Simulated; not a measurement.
Q: Name a neutral molecule of C, F, Si and H with LUMO energy (B3LYP/def2-TZVPP) between -1.35 and -1.05 eV and HOMO–LUMO gap (B3LYP/def2-TZVPP) between 6.50 and 6.80 eV (PBE0-D4/def2-TZVP geometry).

A: `FC1C=C1[SiH3]` (-1.15 eV, 6.78 eV); `CC1(F)C=C1[SiH3]` (-1.07 eV, 6.57 eV). Other molecules can fit too; these were computed, each in one conformer that needn't be the lowest.

B3LYP here is the variant with VWN-RPA as its local correlation; programs differ in this.

Wall times of runs on species here: PBE0-D4/def2-TZVP relaxation (2 runs), 28 to 48 s each. They ran on 4 threads of Arm Neoverse V2 or Intel Xeon at 2.6 GHz. Shared hosts; development build.
